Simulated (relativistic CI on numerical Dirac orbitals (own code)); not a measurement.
**Lv73+: q coefficients and field-shift factors**

Computed by Dirac-Coulomb-Breit CI, separate exchange-only KLI orbitals for each configuration, derivatives by finite differences, unscaled Slater integrals, QED left out (own radial code, finite nucleus).

Configuration list (outside the closed core [Ar] 3d10): 4s2 4p6 4d7, 4s2 4p6 4d6 4f, 4s2 4p5 4d8, 4s2 4p4 4d9, 4s 4p6 4d8, 4s2 4p6 4d6 5s, 4p6 4d9, 4s 4p5 4d9. Levels of other configurations are missing.

With x = (α/α₀)² − 1 an excitation energy changes as ω = ω₀ + qx; K = 2q/ω₀ is the relative enhancement. Terms are leading LS components, so labels can repeat. The field-shift factor is F = δν/δ⟨r²⟩ for the transition from the lowest level.

Lowest level 4s2 4p6 4d7 4F_9/2.

| Level | ω₀ (cm⁻¹) | q (cm⁻¹) | K | F (GHz/fm²) |
| --- | --- | --- | --- | --- |
| 4s2 4p6 4d7 2P_3/2 | 73646 | 7501 | 0.204 | -5.95 |
| 4s2 4p6 4d7 2D_5/2 | 124434 | 11210 | 0.18 | 7.22 |
| 4s2 4p6 4d7 4F_7/2 | 1454659 | 1.558e+06 | 2.14 | 617 |
| 4s2 4p6 4d7 4F_9/2 | 1494027 | 1.552e+06 | 2.08 | 619 |
| 4s2 4p6 4d7 4P_3/2 | 1512809 | 1.562e+06 | 2.07 | 620 |
| 4s2 4p6 4d7 4P_5/2 | 1530088 | 1.564e+06 | 2.04 | 619 |
| 4s2 4p6 4d7 2P_1/2 | 1532655 | 1.562e+06 | 2.04 | 607 |
| 4s2 4p6 4d7 2H_11/2 | 1548730 | 1.548e+06 | 2 | 627 |
| 4s2 4p6 4d7 2F_7/2 | 1592848 | 1.559e+06 | 1.96 | 623 |
| 4s2 4p6 4d7 2F_5/2 | 1607669 | 1.557e+06 | 1.94 | 625 |
| 4s2 4p6 4d7 2D_3/2 | 1722003 | 1.565e+06 | 1.82 | 633 |
| 4s2 4p6 4d7 4F_5/2 | 2950359 | 3.116e+06 | 2.11 | 1230 |
| 4s2 4p6 4d7 4P_3/2 | 2977312 | 3.12e+06 | 2.1 | 1230 |

At this charge energies of transitions that change n are usually good to better than 1 %, and those within a shell (Δn = 0) to a few per cent.
